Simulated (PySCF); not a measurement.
**[Er(C6H6)H2]+: from a saddle point downhill**

PySCF 2.14.0, RKS B3LYP, Er lcecp-1-SVP with ECP57, C def2-SVP, H def2-SVP; non-relativistic Hamiltonian with scalar-relativistic core potentials where named; density fitting; no spin-orbit coupling. Relaxed within the symmetry of its start, the geometry (C2v) is

```xyz
15

Er    0.0000    0.0000   -0.8156
C     1.2205    0.7034    1.7815
C     0.0000    1.4060    1.7780
C    -1.2205    0.7034    1.7815
C    -1.2205   -0.7034    1.7815
C     0.0000   -1.4060    1.7780
C     1.2205   -0.7034    1.7815
H     2.1678    1.2486    1.7953
H     0.0000    2.4996    1.8009
H    -2.1678    1.2486    1.7953
H    -2.1678   -1.2486    1.7953
H     0.0000   -2.4996    1.8009
H     2.1678   -1.2486    1.7953
H     1.6458    0.0000   -1.8443
H    -1.6458    0.0000   -1.8443
```

and its lowest harmonic modes are -234, -154, 43, 126, 142, 153 cm⁻¹ (negative: unstable). It was moved along the lowest mode and relaxed again, within the group Cs that the move left.

Where does it end, and how much lower?

In Cs, 0.195 eV lower, after 14 steps:
```xyz
15

Er    0.0000    0.3350   -0.7722
C     1.2191    0.7446    1.7645
C     0.0000    1.4410    1.8592
C    -1.2191    0.7446    1.7645
C    -1.2199   -0.6561    1.6062
C     0.0000   -1.3519    1.5368
C     1.2199   -0.6561    1.6062
H     2.1669    1.2843    1.8361
H     0.0000    2.5242    2.0116
H    -2.1669    1.2843    1.8361
H    -2.1643   -1.1995    1.5421
H     0.0000   -2.4367    1.4067
H     2.1643   -1.1995    1.5421
H     1.5528   -0.6840   -1.2894
H    -1.5528   -0.6840   -1.2894
```

How do the contacts change?


```json
{"contact": "Er1–C3 (C6H6)", "saddle (Å)": "2.950", "end (Å)": "2.854"}
{"contact": "Er1–H14 (H)", "saddle (Å)": "1.941", "end (Å)": "1.928"}
{"contact": "Er1–H15 (H)", "saddle (Å)": "1.941", "end (Å)": "1.928"}
{"contact": "Er1–C2 (C6H6)", "saddle (Å)": "2.955", "end (Å)": "2.844"}
```


Is the end a minimum?

Yes; lowest modes 98, 149, 153, 159, 381, 389 cm⁻¹.

An lcecp potential fixes the number of 4f electrons, so in runs with it no electron can move into or out of that shell.

State: singlet in the valence, with the 4f electrons in the core potential.

Cost: 4 timed runs behind this (inputs of 15 atoms) took 70 s to 5.8 min of wall time each, on 4 threads of Arm Neoverse V1. The hosts were shared, so the times are rough.
